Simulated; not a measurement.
`OB(Cl)CF` + `NC=O` → `O=CNCF` + `OBCl`  (substitution at a C–B bond)

Program: an electronic-structure code. Geometries: PBE0-D4/def2-TZVP. ΔE: electronic, gas phase. CBS: MP2 limit from def2 TZ/QZ plus the TZ coupled-cluster correction, frozen cores. This one scheme is used for every species. Functionals use def2-TZVPP. HSE06 is defined as in plane-wave codes. One conformer a species, not always the lowest.

```
             level  ΔE (kcal/mol)  difference from CCSD(T)/CBS
       LDA (SPW92)            3.6                          0.0
         r2SCAN-D4            4.3                          0.7
           ωB97X-V            3.3                         -0.3
          PBE-QIDH            3.5                         -0.1
            r2SCAN            4.3                          0.7
             HSE06            4.0                          0.4
           LC-ωPBE            4.1                          0.5
       HF/def2-SVP            0.4                         -3.2
    MP2/def2-QZVPP            3.4                         -0.2
SCS-MP2/def2-QZVPP            3.0                         -0.6
       CCSD(T)/CBS            3.6                            0
```

(1) What do rigid-rotor, harmonic-oscillator terms from PBE0-D4/def2-TZVP frequencies (298.15 K, 1 bar) make of the CCSD(T)/CBS value? (Estimate.)

Largest T1 diagnostic among the species: 0.016.

## Answers

(1) The program gave: ΔZPE = +0.5 kcal/mol, ΔH = +3.7 kcal/mol, ΔS = -10 J/(mol·K), ΔG = +4.4 kcal/mol.

At CCSD(T), def2-SVP lies −3.2 kcal/mol from the extrapolated value and def2-TZVPP −0.6 kcal/mol. Leaving LDA and LC-ωPBE aside and taking each functional with its dispersion term where it has one, the values, not all of them listed here, spread over 2.2 kcal/mol, from B2PLYP to B97M-V.

CCSD(T)/CBS has its own doubt, a few kJ/mol and more with outer-core shells, so smaller differences from it don't rank the levels.

Wall-clock times of runs on species here (5 to 9 atoms): PBE0-D4/def2-TZVPP single point (4 runs), 0.3 to 3 s each on 2 to 4 threads; r2SCAN-D4/def2-TZVPP single point (4 runs), 0.55 to 5.5 s each on 2 to 4 threads; PBE0-D4/def2-TZVP relaxation (4 runs), 1.9 to 81 s each on 2 to 4 threads; CCSD(T)/def2-QZVPP single point, 4.8 min on 2 threads. They ran on various AMD EPYC and Arm Neoverse processors (where recorded). Some hosts were shared, so the times are rough. The program was a development build.
